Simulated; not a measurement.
Computed with an electronic-structure code on PBE0-D4/def2-TZVP structures; ΔE is electronic, products minus reactants. CCSD(T)/CBS is the MP2 limit (def2-TZVPP, def2-QZVPP) plus CCSD(T) − MP2 in def2-TZVPP, frozen cores. This one scheme is used for every species. Functionals use def2-TZVPP. For Ge outer-core shells are correlated without core-valence functions, which leaves a few kJ/mol of doubt a bond. Scalar relativity is left out up to krypton. One conformer a species, not always the lowest.

Consider the ligand exchange at a Ge–C bond: `S[CH2][GeH3]` + `CN[SiH2]F` → `C[N]([GeH3])[SiH2]F` + CH₃SH.

| level | ΔE (kcal/mol) |
| --- | --- |
| revPBE-D4 | -5.2 |
| PBE0-D4 | -4.8 |
| ωB97X-V | -5.9 |
| CAM-B3LYP | -5.2 |

What does CCSD(T)/CBS give? (Best estimate.)

The program gave: -5.6 kcal/mol. The listed levels differ from it by 0.4, 0.8, -0.3, 0.4 kcal/mol.

Largest T1 diagnostic among the species: 0.012.

From BLYP to BHLYP (50 % exact exchange), in def2-TZVPP and without D4, ΔE moves by −1.1 kcal/mol. The D4 term adds −1.1 kcal/mol with B3LYP and −0.6 kcal/mol with PBE0; it sums over pairs of atoms, weighted by their polarisabilities, and B3LYP, whose exchange is more repulsive, gets the larger term. Leaving LDA and LC-ωPBE aside and taking each functional with its dispersion term where it has one, the values, not all of them listed here, spread over 2.0 kcal/mol, from BHLYP-D4 to PBE-D4.

B3LYP here is the variant with VWN-RPA as its local correlation; programs differ in this.

CCSD(T)/CBS has its own doubt, a few kJ/mol and more with outer-core shells, so smaller differences from it don't rank the levels.

Wall times of runs on species here (6 to 13 atoms): revPBE-D4/def2-TZVPP single point (4 runs), 0.3 to 9.5 s each on 2 to 4 threads, plus one NVIDIA H100 GPU for one of the runs; PBE0-D4/def2-TZVP vibrational analysis (4 runs), 7.5 s to 3.2 min each on 2 to 4 threads, plus one NVIDIA H100 GPU for one of the runs. They ran on various AMD EPYC, Arm Neoverse and Intel Xeon processors (where recorded). Some hosts and some GPUs were shared with other jobs. The program was a development build.
